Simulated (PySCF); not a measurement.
Intended: C3H5 (SMILES [CH]=CC), doublet, geometry from GFN2-xTB, CAMB3LYP/6-31+G* run with PySCF.

PySCF was given this input:
```python
from pyscf import gto, scf, dft

mol = gto.Mole()
mol.atom = '''
    C     1.325170    0.179964   -0.009489
    C     0.060959    0.441362   -0.016029
    H     2.256522    0.693605   -0.030098
    H    -0.311249    1.475660   -0.052421
    C    -1.045896   -0.572802    0.022998
    H    -0.642507   -1.580553    0.058364
    H    -1.670082   -0.408215    0.900581
    H    -1.674084   -0.471648   -0.861307
'''
mol.basis = '6-31+g*'
mol.charge = 0
mol.spin = 1
mol.verbose = 4
mol.build()

mf = dft.UKS(mol)
mf.xc = 'camb3lyp'
mf.omega = 0
mf.kernel()
```

The log (banner, timings and long lists left out):

```
PySCF version 2.14.0

[INPUT] verbose = 4
[INPUT] num. atoms = 8
[INPUT] num. electrons = 23
[INPUT] charge = 0
[INPUT] spin (= nelec alpha-beta = 2S) = 1
[INPUT] symmetry False subgroup None
[INPUT] Mole.unit = angstrom
[INPUT] Symbol           X                Y                Z      unit          X                Y                Z       unit  Magmom
[INPUT]  1 C      1.325170000000   0.179964000000  -0.009489000000 AA    2.504208368490   0.340082672281  -0.017931611196 Bohr   0.0
[INPUT]  2 C      0.060959000000   0.441362000000  -0.016029000000 AA    0.115195814827   0.834053301790  -0.030290420051 Bohr   0.0
[INPUT]  3 H      2.256522000000   0.693605000000  -0.030098000000 AA    4.264208574056   1.310723488629  -0.056876976897 Bohr   0.0
[INPUT]  4 H     -0.311249000000   1.475660000000  -0.052421000000 AA   -0.588175366545   2.788593252976  -0.099061333176 Bohr   0.0
[INPUT]  5 C     -1.045896000000  -0.572802000000   0.022998000000 AA   -1.976456994778  -1.082438903603   0.043459921413 Bohr   0.0
[INPUT]  6 H     -0.642507000000  -1.580553000000   0.058364000000 AA   -1.214162263116  -2.986812295360   0.110291975534 Bohr   0.0
[INPUT]  7 H     -1.670082000000  -0.408215000000   0.900581000000 AA   -3.155997585566  -0.771414549939   1.701851442987 Bohr   0.0
[INPUT]  8 H     -1.674084000000  -0.471648000000  -0.861307000000 AA   -3.163560269516  -0.891285547199  -1.627634339171 Bohr   0.0

nuclear repulsion = 64.773476917955
number of shells = 34
number of NR pGTOs = 113
number of NR cGTOs = 64
basis = 6-31+g*
ecp = {}

******** <class 'pyscf.dft.uks.UKS'> ********
method = UKS
initial guess = minao
damping factor = 0
level_shift factor = 0
DIIS = <class 'pyscf.scf.diis.CDIIS'>
diis_start_cycle = 1
diis_space = 8
diis_damp = 0
SCF conv_tol = 1e-09
SCF conv_tol_grad = None
SCF max_cycles = 50
direct_scf = True
direct_scf_tol = 1e-13
number electrons alpha = 12  beta = 11
XC library pyscf.dft.libxc version 7.1.2
    S. Lehtola, C. Steigemann, M. J. T. Oliveira, and M. A. L. Marques,  SoftwareX 7, 1–5 (2018)
XC functionals = camb3lyp
    T. Yanai, D. P. Tew, and N. C. Handy,  Chem. Phys. Lett. 393, 51 (2004)
radial grids:
    Treutler-Ahlrichs [JCP 102, 346 (1995); DOI:10.1063/1.469408] (M4) radial grids

becke partition: Becke, JCP 88, 2547 (1988); DOI:10.1063/1.454033
pruning grids: <function nwchem_prune>
grids dens level: 3
symmetrized grids: False
atomic radii adjust function: <function treutler_atomic_radii_adjust>
small_rho_cutoff = 0
Set gradient conv threshold to 3.16228e-05
tot grids = 91400
init E= -123.529577676289

cycle= 1 E= -123.331987252302  delta_E= 0.198  |g|= 0.273  |ddm|= 1.83
cycle= 2 E= -123.380381459048  delta_E= -0.0484  |g|= 0.126  |ddm|= 0.448
cycle= 3 E= -123.390429264617  delta_E= -0.01  |g|= 0.0418  |ddm|= 0.227
cycle= 4 E= -123.392764651537  delta_E= -0.00234  |g|= 0.026  |ddm|= 0.104
cycle= 5 E= -123.393758570182  delta_E= -0.000994  |g|= 0.0177  |ddm|= 0.0344
cycle= 6 E= -123.395274031318  delta_E= -0.00152  |g|= 0.0161  |ddm|= 0.057
cycle= 7 E= -123.397732326162  delta_E= -0.00246  |g|= 0.0128  |ddm|= 0.103
cycle= 8 E= -123.399586301614  delta_E= -0.00185  |g|= 0.00464  |ddm|= 0.174
cycle= 9 E= -123.39948752536  delta_E= 9.88e-05  |g|= 0.00428  |ddm|= 0.0518
cycle= 10 E= -123.399601924939  delta_E= -0.000114  |g|= 0.002  |ddm|= 0.0553
cycle= 11 E= -123.399613178709  delta_E= -1.13e-05  |g|= 0.00121  |ddm|= 0.0255
cycle= 12 E= -123.399621903043  delta_E= -8.72e-06  |g|= 0.000415  |ddm|= 0.0146
cycle= 13 E= -123.399623042785  delta_E= -1.14e-06  |g|= 6.02e-05  |ddm|= 0.00395
cycle= 14 E= -123.399623051649  delta_E= -8.86e-09  |g|= 3.33e-05  |ddm|= 0.000583
cycle= 15 E= -123.399623057072  delta_E= -5.42e-09  |g|= 8.77e-06  |ddm|= 0.000214
cycle= 16 E= -123.399623057259  delta_E= -1.86e-10  |g|= 4.27e-06  |ddm|= 3.5e-05
Extra cycle  E= -123.399623057278  delta_E= -1.93e-11  |g|= 2.68e-06  |ddm|= 7.8e-06
converged SCF energy = -123.399623057278  <S^2> = 1.0286249  2S+1 = 2.261526
```

**Question.** What went wrong, and how is it mended?

**Answer.** mf.omega = 0 was set on a range-separated functional. The run ends without an error, but with the wrong result: -123.39962 Eh against -117.14492 Eh for the correct input (-6.25 Eh). Signs: <S^2> 1.03 in place of 0.76. Mend: drop the line.
```diff
 mf.xc = 'camb3lyp'
-mf.omega = 0
 mf.kernel()
```
